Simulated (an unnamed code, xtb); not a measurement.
One start relaxed at several levels (xtb for GFN2-xTB, else the unnamed code in def2-TZVP; the unnamed code runs restricted): SiF2(CH3)2, start shape: trigonal monopyramidal, C at the apex.

```xyz
11

Si    -0.2173    -1.0149    -0.1201
C      0.3908     0.2741     1.2367
H      0.5575    -0.2435     2.1814
H      1.3211     0.7371     0.9077
H     -0.3688     1.0437     1.3738
C     -0.3211     0.4328    -1.4490
H     -0.0228     1.3735    -0.9862
H      0.3458     0.2106    -2.2820
H     -1.3441     0.5172    -1.8159
F     -1.6244    -1.4014     0.8778
F      1.2832    -1.9290     0.0758
```
Charge 0, spin multiplicity 1.

The start has about Cs symmetry, which a relaxation tends to keep; saddle points are then followed down their imaginary modes, and whether a run stops on one can hang on numerical noise. Bonds are judged by distance (1.2 times the sum of covalent radii, 1.32 for bridging hydrogen, 1.5 where pieces are held stiffly; atoms across a flat four-ring of two O, N, S or halogen bridges, and doubly bridged s-block atoms, are not joined).

| level | first stationary point | lowering from it (kcal/mol) | final structure | point group | C–Si bonds (Å) | F–Si bonds (Å) | C–H bonds (Å) | lowest mode (cm⁻¹) | rough cost (core-s, shared machine) |
|---|---|---|---|---|---|---|---|---|---|
| GFN2-xTB | first-order saddle, 78i cm⁻¹ | 0.3 | same bonds, tetrahedral | C2v | 1.885 | 1.608 | 1.086 to 1.087 | 70 | - |
| PBE | first-order saddle, 132i cm⁻¹ | 1.0 | same bonds, tetrahedral | C2v | 1.857 | 1.616 | 1.099 to 1.100 | 125 | 400 |
| PBE0 | ___ | ___ | same bonds, tetrahedral | C2v | ___ | ___ | ___ | ___ | 800 |

Estimate the withheld PBE0 entries.


- PBE0, first stationary point: first-order saddle, 137i cm⁻¹
- PBE0, lowering from it (kcal/mol): 1.1
- PBE0, C–Si bonds (Å): 1.845
- PBE0, F–Si bonds (Å): 1.596
- PBE0, C–H bonds (Å): 1.092 to 1.093
- PBE0, lowest mode (cm⁻¹): 131
